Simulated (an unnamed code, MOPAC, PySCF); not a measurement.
Isomers of CH4OSi2. Isolated molecules, 0 K electronic values unless said otherwise. One relaxed conformer stands for each flexible species; it need not be the lowest. Strings in code marks are SMILES.

Quantity: electronic energy of isomers of CH4OSi2 relative to `O=[SiH]C=[SiH2]` (O–Si–C–Si torsion 0°), in eV. The restricted reference of `O=C[SiH]=[SiH2]`, `[SiH2]=[Si]1CO1`, `C=[SiH][SiH]=O` and `C1=[SiH][SiH2]O1` is unstable towards unrestricted orbitals. Semi-empirical values (MOPAC) are differences of heats of formation.

Level 1: PBE-D3(BJ)/def2-TZVP // B3LYP-D3(BJ)/def2-TZVP (PySCF)
Level 2: PBE/6-31G* // B3LYP-D3(BJ)/def2-TZVP (PySCF)
Level 3: HF/cc-pVTZ // B3LYP-D3(BJ)/def2-TZVP (unnamed code)
Level 4: PM3 // B3LYP-D3(BJ)/def2-TZVP (MOPAC)

```json
[
 {"species": "`[SiH2]=[Si]1CO1`", "level 1": "0.97", "level 2": "0.70", "level 3": "1.59", "level 4": "0.78"},
 {"species": "`O=C=[SiH][SiH3]`", "level 1": "0.198", "level 2": "-0.154", "level 3": "0.278", "level 4": "-0.025"},
 {"species": "`O=[Si]1C[SiH2]1`", "level 1": "-0.032", "level 2": "-0.162", "level 3": "0.392", "level 4": "-0.45"},
 {"species": "`O=C[SiH]=[SiH2]` (O–C–Si–Si torsion 21°)", "level 1": "1.24", "level 2": "0.86", "level 3": "1.46", "level 4": "0.76"},
 {"species": "`C1=[SiH][SiH2]O1`", "level 1": "0.48", "level 2": "0.165", "level 3": "0.88", "level 4": "0.272"},
 {"species": "`[SiH3]C1=[SiH]O1`", "level 1": "1.48", "level 2": "1.04", "level 3": "1.39", "level 4": "1.27"},
 {"species": "`C=[SiH][SiH]=O` (C–Si–Si–O torsion 180°)", "level 1": "0.298", "level 2": "0.194", "level 3": "0.65", "level 4": "0.294"}
]
```
